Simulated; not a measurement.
U II, 91 electrons, occupied as [Rn] 5f3 7s2 (the NIST ground configuration).

All-electron calculation, scalar-relativistic Kohn-Sham, r2SCAN, spin-polarised, spherical densities, finite nucleus; open shells are filled with parallel spins first (spin-orbit coupling, left out, can overturn this in heavy ions); meta-GGA in the generalised Kohn-Sham scheme; Fermi nuclear charge, rms radius 5.8571 fm. Program: a radial shooting solver on a logarithmic mesh with Libxc functionals.

Energy parts (hartree):
total: -27964.5444
kinetic: 32843.8200
electron-nucleus: -70721.7356
Hartree: 10385.2586
exchange-correlation: -471.8873

Orbitals (lengths in bohr, moments of r in powers of bohr):
\begin{tabular}{lrrrr}
orbital & occ. & eigenvalue (hartree) & <r^2> & <1/r> \\ \hline
1s up & 1 & -4265.061 & 0.0002620 & 122.6 \\
1s down & 1 & -4265.061 & 0.0002620 & 122.6 \\
2s up & 1 & -799.0696 & 0.003912 & 28.91 \\
2s down & 1 & -799.0699 & 0.003912 & 28.91 \\
2p up & 3 & -664.2567 & 0.003497 & 24.15 \\
2p down & 3 & -664.2568 & 0.003497 & 24.15 \\
3s up & 1 & -202.5149 & 0.02502 & 10.67 \\
3s down & 1 & -202.5012 & 0.02502 & 10.67 \\
3p up & 3 & -164.9482 & 0.02684 & 9.328 \\
3p down & 3 & -164.9341 & 0.02684 & 9.328 \\
3d up & 5 & -132.1733 & 0.02238 & 8.645 \\
3d down & 5 & -132.1627 & 0.02238 & 8.645 \\
4s up & 1 & -52.12788 & 0.1156 & 4.649 \\
4s down & 1 & -52.12107 & 0.1156 & 4.648 \\
4p up & 3 & -39.80895 & 0.1347 & 4.098 \\
4p down & 3 & -39.80431 & 0.1348 & 4.097 \\
4d up & 5 & -27.31434 & 0.1473 & 3.699 \\
4d down & 5 & -27.30879 & 0.1473 & 3.698 \\
4f up & 7 & -14.09488 & 0.1474 & 3.351 \\
4f down & 7 & -14.08329 & 0.1473 & 3.351 \\
5s up & 1 & -11.84497 & 0.5011 & 2.082 \\
5s down & 1 & -11.80428 & 0.4992 & 2.088 \\
5p up & 3 & -8.05831 & 0.6362 & 1.800 \\
5p down & 3 & -7.99960 & 0.6331 & 1.806 \\
5d up & 5 & -4.01449 & 0.8898 & 1.493 \\
5d down & 5 & -3.93705 & 0.8856 & 1.499 \\
5f up & 3 & -0.41720 & 2.552 & 0.9295 \\
5f down & 0 & -0.33582 & 2.784 & 0.9122 \\
6s up & 1 & -2.10509 & 2.418 & 0.8956 \\
6s down & 1 & -2.03189 & 2.463 & 0.8863 \\
6p up & 3 & -1.17502 & 3.630 & 0.7191 \\
6p down & 3 & -1.12115 & 3.731 & 0.7083 \\
7s up & 1 & -0.37088 & 15.20 & 0.3391 \\
7s down & 1 & -0.35764 & 16.08 & 0.3293 \\
\end{tabular}

The highest occupied level is 7s down at -9.732 eV. The electron density at the nucleus is 6.763e+06 e/bohr^3 (large components only). Summed over all electrons, <r^2> = 84.62 bohr^2, which gives a Langevin (diamagnetic) susceptibility term of -67 x 10^-6 cm^3/mol.

Cost: the run behind this took 0.33 s on one thread (processor not recorded).
